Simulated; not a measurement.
Vertical singlet–triplet gap (eV) of eight silicon and germanium compounds: PBE beside PBE0, computed with an electronic-structure code for isolated molecules in the bases named; differences from unrounded values. The eight are the first of their class met in an unordered collection, after screening for sound electronic states; none was chosen by its value. Functionals give these values as differences of separate SCF runs (ΔSCF), EOM-CCSD as a root; each molecule has one DFT geometry for both levels.

| molecule | basis | PBE0 | PBE | difference |
|---|---|---|---|---|
| CH6O2SSi, SMILES CS[SiH](O)O | def2-SVPD | 5.32 | 5.08 | -0.24 |
| C₂H₈GeO, SMILES [CH3][GeH]([CH3])[OH] | def2-SVPD | 6.50 | ? | ? |
| FH6NOSi2, SMILES N[SiH2]O[SiH2]F | def2-SVPD | 6.47 | ? | ? |
| C₃H₈OSi₂, SMILES [SiH2]1[Si@@H](CC=C1)O | def2-SVPD | 4.03 | 4.15 | 0.12 |
| C₃H₄O₂Si, SMILES O=C1CC(=O)[SiH2]1 | def2-SVPD | 2.20 | 1.80 | -0.40 |
| C4H6Si, SMILES C1=C[SiH2]C=C1 | def2-SVPD | 2.68 | 2.72 | 0.04 |
| C4H7NSi, SMILES C=C([SiH2]N)C#C | def2-SVPD | 3.29 | ? | ? |
| 1,3-oxasiletane-2,4-dione (C2H2O3Si), SMILES O=C1OC(=O)[SiH2]1 | def2-TZVPD | 3.83 | 3.60 | -0.23 |

Q: Fill in the missing entries. (An estimate is asked for; the answer gives what the named calculation found.)

A: 
- C4H7NSi, SMILES C=C([SiH2]N)C#C, PBE: 3.32
- C4H7NSi, SMILES C=C([SiH2]N)C#C, difference: 0.03
- FH6NOSi2, SMILES N[SiH2]O[SiH2]F, PBE: 6.30
- FH6NOSi2, SMILES N[SiH2]O[SiH2]F, difference: -0.17
- C₂H₈GeO, SMILES [CH3][GeH]([CH3])[OH], PBE: 6.07
- C₂H₈GeO, SMILES [CH3][GeH]([CH3])[OH], difference: -0.43

PBE lies below PBE0 in 5 and above it in 3 of the eight; the mean signed difference is -0.16 and the largest -0.43 eV.
